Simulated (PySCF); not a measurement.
**Ionising AtBr**

PBE0; At def2-SVP with ECP60, Br def2-SVP; scalar-relativistic core potentials (PySCF 2.14). Neutral (UKS): singlet (closed shell), Re = 2.593 Å, ωe = 241 cm⁻¹, De = 1.98 eV, HOMO -7.37 eV, LUMO -3.82 eV.

AtBr⁺ (UKS): doublet (π ↑), Re = 2.508 Å, ωe = 271 cm⁻¹. The energies at the minima are -2836.04326 hartree for AtBr and -2835.68870 for AtBr⁺.

Task: Work out the adiabatic ionisation energy, without and with harmonic zero-point energies (1 hartree = 27.2114 eV, 1 eV = 8065.5 cm⁻¹), and the change of the bond length.

Result: At PBE0: 0.35456 hartree = 9.648 eV between the minima; the zero-point term (271.0 − 241.0)/2 cm⁻¹ = +0.002 eV makes it 9.650 eV. Re changes by -8.5 pm against the neutral. Minus the HOMO energy is 7.37 eV, -2.28 eV from the value between the minima; self-interaction puts the Kohn–Sham level too high, less so with exact exchange. The electron leaves a π orbital, and the shorter bond of the ion fits an antibonding orbital, or a change in how ionic the bond is.

Spin–orbit coupling is left out, which matters for elements this heavy, above all for dissociation energies. States were picked by a PBE0 search and need not be the measured ground states.
